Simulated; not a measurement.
Program: an electronic-structure code. Geometries: PBE0-D4/def2-TZVP. ΔE: electronic, gas phase. CBS: MP2 limit from def2 TZ/QZ plus the TZ coupled-cluster correction, frozen cores. This one scheme is used for every species. Functionals use def2-TZVPP. HSE06 is defined as in plane-wave codes. For Ga outer-core shells are correlated without core-valence functions, which leaves a few kJ/mol of doubt a bond. Scalar relativity is left out up to krypton. One conformer a species, not always the lowest.

Consider the ligand exchange at a Ga–F bond: `[F][Ga]([F])[Cl]` + `O=C/C=C\O` → `[F][Ga-]1([Cl])[O]C=CC=[O+]1` + H–F.

`[F][Ga]([F])[Cl]`:

Cartesian coordinates in Å:
```
F -1.745 -0.060 -0.268
Ga -0.038 -0.059 0.006
F 0.682 -1.572 0.429
Cl 1.102 1.691 -0.167
```

`O=C/C=C\O`:

Z-matrix (Å, degrees):
```
C
C 1 1.428
O 1 1.235 2 123.3
H 1 1.103 2 117.8 3 -180.0
C 2 1.361 1 118.6 3 0.0
H 2 1.080 1 120.8 3 -180.0
O 5 1.306 2 123.5 1 -0.0
H 5 1.088 2 122.4 1 180.0
H 7 1.010 5 105.2 2 -0.0
```

`[F][Ga-]1([Cl])[O]C=CC=[O+]1`:

```xyz
11

F    -1.827   -1.160    2.055
Ga   -0.320   -0.356    1.690
Cl    1.026    0.146    3.256
O     0.548   -1.359    0.325
C     0.666   -0.942   -0.866
C     0.226    0.272   -1.377
C    -0.432    1.230   -0.617
O    -0.726    1.161    0.614
H     1.176   -1.632   -1.546
H     0.404    0.482   -2.422
H    -0.740    2.157   -1.111
```

H–F:

```xyz
2

F     0.084   -0.370    0.259
H    -0.084    0.370   -0.259
```

Is it downhill or uphill in electronic energy at CCSD(T)/CBS, and by how much? (Estimate.)

The program gave: Downhill: ΔE = -24.9 kcal/mol.

What do these levels give: LDA (SPW92), revPBE-D4, HSE06-D4, BHLYP-D4, BHLYP, CCSD/CBS(def2)? (Best estimate.)

The program gave: LDA (SPW92) -19.8, revPBE-D4 -19.8, HSE06-D4 -22.6, BHLYP-D4 -26.8, BHLYP -23.0, CCSD/CBS(def2) -25.2 kcal/mol.

Largest T1 diagnostic among the species: 0.018.

From BLYP to BHLYP (50 % exact exchange), in def2-TZVPP and without D4, ΔE moves by −8.5 kcal/mol. In def2-TZVPP, CCSD(T) changes the Hartree–Fock value by +2.0 kcal/mol (the triples alone add +0.3 kcal/mol) and MP2 changes it by +2.6 kcal/mol. Leaving LDA and LC-ωPBE aside and taking each functional with its dispersion term where it has one, the values, not all of them listed here, spread over 8.1 kcal/mol, from BHLYP-D4 to PBE-D4. LDA lies −3.7 kcal/mol from PBE without D4.

Wall-clock times of runs on species here (2 to 11 atoms): revPBE-D4/def2-TZVPP single point (4 runs), 0.15 to 10 s each on 2 threads, plus one NVIDIA H100 GPU for one of the runs; BHLYP-D4/def2-TZVPP single point (4 runs), 0.2 to 11 s each on 2 threads, plus one NVIDIA H100 GPU for one of the runs; LC-wPBE/def2-TZVPP single point (2 runs), 1.6 to 12 s each on 2 threads, plus one NVIDIA H100 GPU for one of the runs; PBE0-D4/def2-TZVP vibrational analysis (4 runs), 1.2 s to 4.3 min each on 2 threads, plus one NVIDIA H100 GPU for one of the runs. The processor was AMD EPYC 7R13 (where recorded). Some hosts and some GPUs were shared, and the program was a development build.
